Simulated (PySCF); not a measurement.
Computed vibrations of Gd(OCH3)3

Gd(OCH3)3 (singlet in the valence; each metal's 4f electrons, 7 of them, lie in its core potential, out of spins and levels). PySCF 2.14.0, RKS B3LYP, Gd lcecp-1-SVP with ECP53, O def2-SVP, C def2-SVP, H def2-SVP; non-relativistic Hamiltonian with scalar-relativistic core potentials where named; density fitting; no spin-orbit coupling. Central differences of gradients.

```xyz
16

Gd    0.0000    0.0000    0.0066
O     2.0923    0.0043   -0.0049
C     3.4802   -0.0007   -0.0175
H     3.8905    0.7032   -0.7701
H     3.9025    0.2996    0.9632
H     3.8921   -1.0036   -0.2520
O    -1.0499    1.8099   -0.0049
C    -1.7395    3.0143   -0.0175
H    -2.5543    3.0177   -0.7701
H    -2.2107    3.2299    0.9632
H    -1.0769    3.8725   -0.2520
O    -1.0425   -1.8142   -0.0049
C    -1.7407   -3.0136   -0.0175
H    -1.3363   -3.7209   -0.7701
H    -1.6918   -3.5294    0.9632
H    -2.8152   -2.8689   -0.2520
```

Run from Python with OMP_NUM_THREADS=4. Where DIIS fails, smearing, a level shift and second-order steps follow.
It took 3.6 min on 4 threads of Arm Neoverse V2, on a shared host.

Question: What are the harmonic wavenumbers and infrared intensities?

Answer: Modes are labelled in C3; negative numbers are unstable modes, those under 60 cm⁻¹ near the noise; a finer grid moves soft modes by up to 10 cm⁻¹.
```json
{"cm⁻¹": "-34", "km/mol": "–", "symmetry": "a"}
{"cm⁻¹": "-34", "km/mol": "–", "symmetry": "e"}
{"cm⁻¹": "-34", "km/mol": "–", "symmetry": "e"}
{"cm⁻¹": "-8", "km/mol": "–", "symmetry": "a"}
{"cm⁻¹": "48", "km/mol": "0.1", "symmetry": "e"}
{"cm⁻¹": "48", "km/mol": "0.1", "symmetry": "e"}
{"cm⁻¹": "102", "km/mol": "0.0", "symmetry": "a"}
{"cm⁻¹": "157", "km/mol": "0.1", "symmetry": "e"}
{"cm⁻¹": "157", "km/mol": "0.1", "symmetry": "e"}
{"cm⁻¹": "173", "km/mol": "30.6", "symmetry": "e"}
{"cm⁻¹": "173", "km/mol": "30.6", "symmetry": "e"}
{"cm⁻¹": "196", "km/mol": "109.2", "symmetry": "a"}
{"cm⁻¹": "413", "km/mol": "0.0", "symmetry": "a"}
{"cm⁻¹": "424", "km/mol": "136.7", "symmetry": "e"}
{"cm⁻¹": "424", "km/mol": "136.7", "symmetry": "e"}
{"cm⁻¹": "1178", "km/mol": "0.0", "symmetry": "a"}
{"cm⁻¹": "1179", "km/mol": "158.3", "symmetry": "e"}
{"cm⁻¹": "1179", "km/mol": "158.3", "symmetry": "e"}
{"cm⁻¹": "1180", "km/mol": "1.2", "symmetry": "e"}
{"cm⁻¹": "1180", "km/mol": "1.2", "symmetry": "e"}
{"cm⁻¹": "1180", "km/mol": "4.2", "symmetry": "a"}
{"cm⁻¹": "1185", "km/mol": "559.2", "symmetry": "e"}
{"cm⁻¹": "1185", "km/mol": "559.2", "symmetry": "e"}
{"cm⁻¹": "1221", "km/mol": "0.1", "symmetry": "a"}
{"cm⁻¹": "1469", "km/mol": "3.6", "symmetry": "e"}
{"cm⁻¹": "1469", "km/mol": "3.6", "symmetry": "e"}
{"cm⁻¹": "1469", "km/mol": "0.0", "symmetry": "a"}
{"cm⁻¹": "1472", "km/mol": "1.7", "symmetry": "a"}
{"cm⁻¹": "1472", "km/mol": "2.2", "symmetry": "e"}
{"cm⁻¹": "1472", "km/mol": "2.2", "symmetry": "e"}
{"cm⁻¹": "1475", "km/mol": "65.6", "symmetry": "e"}
{"cm⁻¹": "1475", "km/mol": "65.6", "symmetry": "e"}
{"cm⁻¹": "1480", "km/mol": "0.0", "symmetry": "a"}
{"cm⁻¹": "2945", "km/mol": "277.2", "symmetry": "e"}
{"cm⁻¹": "2945", "km/mol": "277.2", "symmetry": "e"}
{"cm⁻¹": "2950", "km/mol": "0.1", "symmetry": "a"}
{"cm⁻¹": "3007", "km/mol": "0.0", "symmetry": "a"}
{"cm⁻¹": "3008", "km/mol": "102.0", "symmetry": "e"}
{"cm⁻¹": "3008", "km/mol": "102.0", "symmetry": "e"}
{"cm⁻¹": "3008", "km/mol": "0.1", "symmetry": "e"}
{"cm⁻¹": "3008", "km/mol": "0.1", "symmetry": "e"}
{"cm⁻¹": "3009", "km/mol": "195.5", "symmetry": "a"}
```

Question: Is this a minimum?

Answer: Probably not: 3 unstable, though so soft as to be near the noise (and 1 more above −25 cm⁻¹, within the noise); the lowest moves the atoms so:
```
Gd   0.00  0.00 -0.01
O    0.00  0.01  0.00
C    0.00  0.00  0.02
H    0.01 -0.25 -0.21
H   -0.01  0.32 -0.08
H    0.00 -0.08  0.34
O    0.00  0.00  0.00
C    0.00  0.00  0.02
H    0.21  0.13 -0.21
H   -0.27 -0.16 -0.08
H    0.07  0.04  0.34
O    0.00  0.00  0.00
C    0.00  0.00  0.02
H   -0.22  0.12 -0.21
H    0.28 -0.15 -0.08
H   -0.07  0.04  0.34
```

An lcecp potential fixes the number of 4f electrons, so in runs with it no electron can move into or out of that shell.
